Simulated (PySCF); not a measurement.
Field gradients at the hydrogen positions

Compound: CH12OSi4.
Z-matrix (Å and degrees, GFN2-xTB geometry), rows numbered from 1:
```
Si
O   1  1.6162
Si  2  1.6197  1  158.05
C   3  1.8975  2  110.64  1    35.17
Si  4  1.9010  3  112.23  2   -63.04
Si  4  1.9015  3  112.16  2    64.63
H   1  1.4612  2  104.24  3   170.83
H   1  1.4629  2  108.55  3    51.09
H   1  1.4631  2  108.23  3   -69.62
H   3  1.4655  2  106.44  1   -86.14
H   3  1.4634  2  103.81  1   156.18
H   4  1.0938  3  106.04  2  -179.30
H   5  1.4650  4  111.26  3    66.20
H   5  1.4683  4  109.38  3  -173.60
H   5  1.4689  4  110.29  3   -55.11
H   6  1.4682  4  110.17  3    55.99
H   6  1.4641  4  111.45  3   -65.41
H   6  1.4689  4  109.49  3   174.45
```

Level: PBE0/pcSseg-1 (PySCF, non-relativistic); Q(2H) = 0.00286 b; rigid geometry, the same for H and D, with no vibrational averaging.

What are Vzz, η and χzz (234.96 MHz × Q × Vzz) at all hydrogens?

```tsv
atom	bonded to	bond length (Å)	Vzz (au)	η	χzz (kHz)
H7	Si1	1.461	0.1613	0.02	108
H8	Si1	1.463	0.1596	0.04	107
H9	Si1	1.463	0.1594	0.03	107
H10	Si3	1.466	0.1580	0.01	106
H11	Si3	1.463	0.1594	0.00	107
H12	C4	1.094	0.3168	0.00	213
H13	Si5	1.465	0.1618	0.03	109
H14	Si5	1.468	0.1593	0.01	107
H15	Si5	1.469	0.1586	0.02	107
H16	Si6	1.468	0.1592	0.02	107
H17	Si6	1.464	0.1621	0.02	109
H18	Si6	1.469	0.1589	0.02	107
```

Average by the element that carries the hydrogen.

on Si: 107 kHz over 11 positions, mean bond length 1.465 Å; on C: 213 kHz over 1 position, mean bond length 1.094 Å.

Geometry: GFN2-xTB, one conformer, isolated molecule. GFN2-xTB bond lengths can be off by several hundredths of an ångström, more for odd bonds, and the gradients follow them. A larger basis could move these couplings by a tenth or more.

The run behind these numbers computed NMR shieldings as well. Cost: about 1.9 min of CPU time on one thread (grids of density and orbitals included); the machine was shared, so the figure is rough.
